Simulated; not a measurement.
Basis sets compared for Cu(NCMe)Cl (C₂H₃ClCuN). The state is a singlet with charge 0. Geometry B3LYP-D4/def2-SVP. The program on 4 threads of Arm Neoverse V2 on a shared host; times are rough, and most runs start from earlier orbitals.

```xyz
8

Cu   -2.377   -1.186    0.577
N    -0.757   -0.378    0.182
C     0.255    0.127   -0.063
C     1.526    0.761   -0.371
H     2.320    0.001   -0.438
H     1.788    1.482    0.418
H     1.459    1.293   -1.332
Cl   -4.216   -2.102    1.027
```

The 6-31G sets use Cartesian d functions.

Binding counts from free atoms (Cu doublet, N quartet, C triplet, H doublet, Cl doublet) in the same basis, without a counterpoise term.

| level | functions | energy (Eh) | HOMO (eV) | LUMO (eV) | binding per atom (eV) | wall time |
| --- | --- | --- | --- | --- | --- | --- |
| HF/6-31G | 75 | -2230.0567 | -9.43 | 2.58 | 2.76 | 0.35 s |
| HF/def2-TZVP | 193 | -2230.5016 | -9.57 | 2.02 | 2.77 | 1.4 s |
| PBE-D4/def2-SVP | 106 | -2232.4840 | -4.87 | -1.66 | 4.24 | 0.8 s |
| PBE-D4/def2-TZVP | 193 | -2233.0484 | -5.33 | -1.91 | 4.16 | 1.6 s |
| r2SCAN-D4/def2-TZVP (with forces) | 193 | -2233.5203 | -5.49 | -1.70 | 4.04 | 3.8 s |
| PBE0-D4/def2-SVP | 106 | -2232.5302 | -6.14 | -0.78 | 4.09 | 1.1 s |
| PBE0-D4/def2-TZVP | 193 | -2233.0812 | -6.58 | -0.97 | 4.02 | 2.5 s |

Question: Estimate the rows for PBE-D4/def2-TZVPD, r2SCAN-D4/def2-TZVPD, PBE0-D4/def2-TZVPD.

Answer: 
```csv
level,functions,energy (Eh),HOMO (eV),LUMO (eV),binding per atom (eV),wall time
PBE-D4/def2-TZVPD,232,-2233.0530,-5.46,-2.00,4.17,2.1 s
r2SCAN-D4/def2-TZVPD,232,-2233.5235,-5.58,-1.78,4.05,4.8 s
PBE0-D4/def2-TZVPD,232,-2233.0848,-6.71,-1.08,4.03,2.9 s
```
